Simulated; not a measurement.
The same path of C2H6AlCl + H2 (12 atoms, charge 0, multiplicity 1) was run 3 times with different band settings.

Level of theory: RKS revPBE/def2-SVP.

Relaxed end points:

```xyz
12
Properties=species:S:1:pos:R:3
Al 0.025 0.897 -0.595
H -0.008 -0.408 2.123
C 1.762 0.046 -0.963
H 1.705 -1.063 -0.930
H 2.111 0.321 -1.984
H 2.550 0.378 -0.256
C -1.740 0.108 -0.970
H -1.745 -0.995 -0.831
H -2.542 0.545 -0.339
H -2.024 0.298 -2.030
Cl 0.063 2.917 0.142
H 0.004 0.337 2.299
```

```xyz
12
Properties=species:S:1:pos:R:3
Al 0.016 0.919 -0.608
H 0.028 -0.498 2.310
C 1.747 0.080 -1.025
H 1.691 -1.029 -1.009
H 2.073 0.369 -2.049
H 2.551 0.401 -0.330
C -1.743 0.133 -1.014
H -1.849 -0.870 -0.544
H -2.588 0.763 -0.671
H -1.860 -0.023 -2.110
Cl 0.060 2.878 0.277
H 0.034 0.257 2.439
```

Common settings: spring 5.0 eV/Å²; optimiser quadratic models (default); start path through a guess of the saddle point; iteration limit 60; end points relaxed.

| run | movable images | climbing image | force threshold |
| --- | --- | --- | --- |
| 1 | 5 | yes | 0.05 eV/Å |
| 2 | 5 | yes | 0.2 eV/Å |
| 3 | 4 | no | 0.05 eV/Å |

Q: What does each run give, and how far can it be trusted?

A: Run 1: converged after 20 iterations, highest image 0.002 eV above the first end. The top lies less than 8 meV above the higher end, about what the thresholds resolve: the motion is nearly free. A vibrational analysis at the climbing image gives no mode beyond 40i cm⁻¹: the surface is too flat there to confirm a saddle point.
Run 2: converged after 12 iterations, highest image 0.004 eV above the first end. The threshold of 0.2 eV/Å is loose, so the images may lie well off the minimum-energy path. The top lies less than 8 meV above the higher end, about what the thresholds resolve: the motion is nearly free. Another band between the same ends (5 images) ends at a top of the same energy, where a vibrational analysis finds no clearly imaginary modes.
Run 3: converged after 8 iterations, highest image 0.005 eV above the first end. The top lies less than 8 meV above the higher end, about what the thresholds resolve: the motion is nearly free. No image climbed, so the highest image needn't sit at the top of the path.

Wall time of the runs: revPBE/def2-SVP relaxation (2 runs, 12 atoms), 14 to 35 s each; revPBE/def2-SVP vibrational analysis, 63 s; revPBE/def2-SVP path search (3 runs, 12 atoms), 55 s to 2.4 min each. They ran on 2 threads of Arm Neoverse V2. Launch command: `dft run input.yaml --threads 2 --pin off --max-ram 3072MiB --backend cpu --events-out ev --progress --plain --runs-dir out`. The times give a sense of scale, and aren't a controlled comparison. The hosts were shared with other jobs. The program was a development build.
